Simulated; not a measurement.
Reaction (alkene loss): `BN(C)CC` → `BNC` + `C=C`

Isolated molecules relaxed with PBE0-D4/def2-TZVP; ΔE leaves out vibrations. CCSD(T)/CBS is the MP2 limit (def2-TZVPP, def2-QZVPP) plus CCSD(T) − MP2 in def2-TZVPP, frozen cores. This one scheme is used for every species. DFT in def2-TZVPP. B3LYP here is the variant with VWN-RPA as its local correlation; programs differ in this. HSE06 is defined as in plane-wave codes. Each species was taken in one conformer, which may not be the lowest.

(1) Is it downhill or uphill in electronic energy at CCSD(T)/CBS, and by how much? (Estimate.)

(2) What do these levels give: r2SCAN-D4, B3LYP-D4, BHLYP-D4, revPBE, B3LYP, HSE06, CAM-B3LYP, HF/def2-TZVPP, MP2/def2-TZVPP, SCS-MP2/def2-TZVPP, HF/def2-QZVPP, CCSD/CBS(def2)? (An estimate is asked.)

Largest T1 diagnostic among the species: 0.012.

Results:

(1) Computed: Uphill: ΔE = +86.7 kJ/mol.

(2) The program gave: r2SCAN-D4 94.2, B3LYP-D4 79.2, BHLYP-D4 87.2, revPBE 60.0, B3LYP 61.8, HSE06 93.2, CAM-B3LYP 79.0, HF/def2-TZVPP 52.2, MP2/def2-TZVPP 97.1, SCS-MP2/def2-TZVPP 85.3, HF/def2-QZVPP 51.8, CCSD/CBS(def2) 84.1 kJ/mol.

At CCSD(T), def2-SVP lies +8.3 kJ/mol from the extrapolated value and def2-TZVPP −0.0 kJ/mol. From BLYP to BHLYP (50 % exact exchange), in def2-TZVPP and without D4, ΔE moves by +28.7 kJ/mol.

Wall times of runs on species here (6 to 15 atoms): CCSD(T)/def2-SVP single point (3 runs), 0.35 to 16 s each on 2 to 4 threads; MP2/def2-QZVPP single point (2 runs), 4.6 to 73 s each on 4 threads. They ran on various AMD EPYC, Arm Neoverse and Intel Xeon processors. The hosts were shared, and the program was a development build.
